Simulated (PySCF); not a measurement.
Two species compared at the same levels of theory.

First species: BH2(OiPr), C3H9BO.
SMILES: `O(B)C(C)C`

Second species: C5H8Si.
Atom-mapped SMILES: `[CH:1]#[C:2][CH2:3][C:4](=[CH2:5])[SiH3:6]` (hydrogens: H7 on C1; H8, H9 on C3; H10, H11 on C5; H12, H13, H14 on Si6)

Levels: CAM-B3LYP/def2-SVPD for HOMO energy, LUMO energy, HOMO–LUMO gap and static isotropic polarisability; TDDFT CAM-B3LYP/def2-SVPD for lowest singlet excitation; TDA CAM-B3LYP/def2-SVPD for lowest triplet excitation (Tamm–Dancoff). Geometries: PBE0-D3(BJ)/def2-SVP. Each structure is a single optimised conformer of the isolated species, non-relativistic unless stated; the electronic structure was computed with PySCF and density fitting.

The conformers computed, where there is a choice (atom-mapped SMILES and torsion angles):
- `[CH:1]#[C:2][CH2:3][C:4](=[CH2:5])[SiH3:6]`: C2–C3–C4–C5 -130°

(1) Which of the two has the higher static isotropic polarisability, and by how much?

(2) Which of the two has the higher HOMO energy, and by how much?

(3) Which has the higher S1 energy?

(4) Which of the two has the higher T1 energy, and by how much?

(5) Which of the two has the higher HOMO–LUMO gap, and by how much?

(6) Which of the two has the higher LUMO energy, and by how much?

Answers

(1) The second: 85.9 au against 57.6 au, a difference of 28.3 au.

(2) The second: -9.04 eV against -9.94 eV, a difference of 0.90 eV.

(3) The second: 6.36 eV against 6.30 eV, a difference of 0.06 eV.

(4) The first: 5.73 eV against 4.19 eV, a difference of 1.54 eV.

(5) The first: 10.66 eV against 9.66 eV, a difference of 1.00 eV.

(6) The first: 0.72 eV against 0.62 eV, a difference of 0.10 eV.

On the first: No computed singlet falls in the visible range (750 to 380 nm, 1.65 to 3.26 eV); S1 lies 3.04 eV above its blue end. The principal polarisabilities are 52.6, 54.0 and 66.2 au; their mean is the isotropic value.

On the second: The 10 singlets span 6.36 to 7.67 eV, and their oscillator strengths add up to 0.50. No computed singlet falls in the visible range (750 to 380 nm, 1.65 to 3.26 eV); S1 lies 3.10 eV above its blue end.

Of two timed runs behind this (TDDFT CAM-B3LYP/def2-SVPD; inputs of 14 atoms), the shorter took 28 s of wall time and the longer 2.8 min, on one thread of Arm Neoverse V1. The hosts were shared with other jobs.
